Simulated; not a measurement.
A nudged elastic band was laid between two geometries of ClHOZn + H (5 atoms, charge 0, multiplicity 2).

These are results of an electronic-structure code, UKS PBE0-D4/def2-SVP, not measurements.

```yaml
movable_images: 7
climbing_image: yes
spring: 5.0 eV/Å²
optimiser: quadratic models (default)
start_path: through a guess of the saddle point
force_threshold: 0.03 eV/Å
iteration_limit: 60
end_points: relaxed
```

Initial state:

```xyz
5
Properties=species:S:1:pos:R:3
Zn 0.026 -0.095 -0.166
Cl 0.008 -0.030 1.932
O 0.008 -0.028 -1.931
H 0.236 -0.851 -2.374
H -0.024 0.087 5.272
```

Final state:

```xyz
5
Properties=species:S:1:pos:R:3
Zn -0.831 1.105 0.296
Cl -0.703 0.324 2.390
O 0.684 -0.432 -0.130
H 0.448 -1.221 -0.635
H 0.656 -0.694 0.812
```

**Question.** What changes between the two ends?

**Answer.** Bonds formed: O3–H5. ClHOZn + H becomes ClH2OZn.

**Question.** What energy profile does the band end with?

**Answer.** The run converged. The highest image is number 3 of 0 to 8, 0.45 eV above the first end and 2.25 eV above the last; the last end lies 1.80 eV below the first. A vibrational analysis at the climbing image gives one clearly imaginary mode, 716i cm⁻¹: a first-order saddle point.

```csv
image,path coordinate (Å),energy (eV),O3–H5 (Å)
0,0.00,0.00,7.20
1,0.92,0.00,7.09
2,1.84,0.02,6.47
3,2.76,0.45,5.62
4,3.94,0.00,5.59
5,5.12,-0.08,4.31
6,6.30,-0.24,2.94
7,7.48,-0.63,1.67
8,8.66,-1.80,0.98
```

**Question.** What is the geometry of the highest image?

**Answer.** 
```xyz
5
Properties=species:S:1:pos:R:3:forces:R:3
Zn 0.068 -0.202 0.131 0.00 0.00 0.01
Cl -0.021 -0.086 2.406 0.00 0.00 0.00
O 0.097 -0.005 -1.646 0.00 0.00 -0.01
H 0.220 -0.829 -2.129 0.00 0.00 0.00
H -0.109 0.205 3.971 0.00 0.00 0.00
```

**Question.** What are the harmonic wavenumbers there?

**Answer.** 716i, 53, 74, 237, 244, 488, 656, 730, 3896 cm⁻¹.

The band took 23 iterations and of the order of 11 core-minutes.

Run time: 5.8 min on 2 threads of Arm Neoverse V2, on a shared host, peak memory 0.2 GiB.
